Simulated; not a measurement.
Consider the redistribution: `C[SiH2][Se]C` + `C[O][ZnH]` → `C[SiH2][O][ZnH]` + `C[Se]C`.

Computed with an electronic-structure code on PBE0-D4/def2-TZVP structures; ΔE is electronic, products minus reactants. CCSD(T)/CBS is the MP2 limit (def2-TZVPP, def2-QZVPP) plus CCSD(T) − MP2 in def2-TZVPP, frozen cores. For Se outer-core shells are correlated without core-valence functions, which leaves a few kJ/mol of doubt a bond. Scalar relativity is left out up to krypton. Each species was taken in one conformer, which may not be the lowest.

```tsv
species	SCS-MP2/def2-QZVPP energy (Eh)
`C[SiH2][Se]C`	-2770.36208
`C[O][ZnH]`	-1893.88318
`C[SiH2][O][ZnH]`	-2184.22854
`C[Se]C`	-2480.06600
```

(1) Work out ΔE.

Largest T1 diagnostic among the species: 0.017.

## Answers

(1) ΔE = (-2184.22854) + (-2480.06600) − (-2770.36208) − (-1893.88318) = -0.04928 Eh = -129.4 kJ/mol. CCSD(T)/CBS gives -121.9 kJ/mol.

Leaving LDA and LC-ωPBE aside and taking each functional with its dispersion term where it has one, the values, not all of them listed here, spread over 22.9 kJ/mol, from B2PLYP to revPBE-D4. The D4 term adds +3.1 kJ/mol with B3LYP and +1.9 kJ/mol with PBE0; it sums over pairs of atoms, weighted by their polarisabilities, and B3LYP, whose exchange is more repulsive, gets the larger term. From BLYP to BHLYP (50 % exact exchange), in def2-TZVPP and without D4, ΔE moves by −12.4 kJ/mol.

B3LYP here is the variant with VWN-RPA as its local correlation; programs differ in this.

Wall times of runs on species here (7 to 12 atoms): revPBE-D4/def2-TZVPP single point (4 runs), 1.2 to 2.6 s each on 2 to 4 threads; PBE0-D4/def2-TZVP vibrational analysis (4 runs), 59 s to 2.3 min each on 2 to 4 threads, plus one NVIDIA H100 GPU for one of the runs. The processor was AMD EPYC 7R13 (where recorded). Some hosts and some GPUs were shared with other jobs. The program was a development build.
